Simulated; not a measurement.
`BN(C)B(C)F` + HI → `CB(F)I` + `BNC` at 700 K and 1 bar (ligand exchange at a B–N bond).

Isolated molecules relaxed with PBE0-D4/def2-TZVP; ΔE leaves out vibrations. CBS: MP2 limit from def2 TZ/QZ plus the TZ coupled-cluster correction, frozen cores. def2 core potentials past Kr. For I outer-core shells are correlated without core-valence functions, which leaves a few kJ/mol of doubt a bond. Each species was taken in one conformer, which may not be the lowest.

```
     species  CCSD(T)/CBS energy (Eh)  H − E (kJ/mol)  S (J/(mol·K))
`BN(C)B(C)F`               -285.13931           382.9          501.0
          HI               -298.03592            34.6          231.7
    `CB(F)I`               -461.98270           169.1          411.6
       `BNC`               -121.18426           253.9          346.7
```

H − E and S are ideal-gas, rigid-rotor, harmonic terms from PBE0-D4/def2-TZVP, for one conformer and one mirror image of each species. 1 Eh = 2625.50 kJ/mol, R = 8.31446 J/(mol·K).

Question: By hand: ΔE, ΔH, ΔS and ΔG.

Answer: ΔE = (-461.98270) + (-121.18426) − (-285.13931) − (-298.03592) = 0.00827 Eh = 21.7 kJ/mol. Δ(H − E) = 169.1 + 253.9 − 382.9 − 34.6 = 5.5, so ΔH = 27.2 kJ/mol. ΔS = 411.6 + 346.7 − 501.0 − 231.7 = 25.6 J/(mol·K). ΔG = 27.2 − 700 × (25.6)/1000 = 9.3 kJ/mol.

Question: By hand: the equilibrium constant, and the temperature at which ΔG would vanish if ΔH and ΔS stayed fixed.

Answer: log₁₀ K = −ΔG/(RT ln 10) = -0.7. ΔG = 0 at ΔH/ΔS = 1062 K.

TΔS isn't small against ΔH here. A doubt of 5 kJ/mol in ΔE shifts log₁₀ K by 0.4 here. Other conformers and mirror images would add mixing entropy, several J/(mol·K) or more a flexible species. Modes under 60 cm⁻¹, often nearly free rotors, make the harmonic entropy too high. These are equilibria of isolated gas molecules and say nothing of rates. Largest T1 diagnostic: 0.012 (customary marks: 0.02 for closed shells, 0.045 for open ones).

Wall times of runs on species here (2 to 14 atoms): PBE0-D4/def2-TZVP relaxation (4 runs), 2 s to 2.2 min each; PBE0-D4/def2-TZVP vibrational analysis (4 runs), 3.6 s to 4.3 min each. They ran on 2 to 4 threads of Arm Neoverse V1 or Arm Neoverse V2 (where recorded). Some hosts were shared with other jobs. The program was a development build.
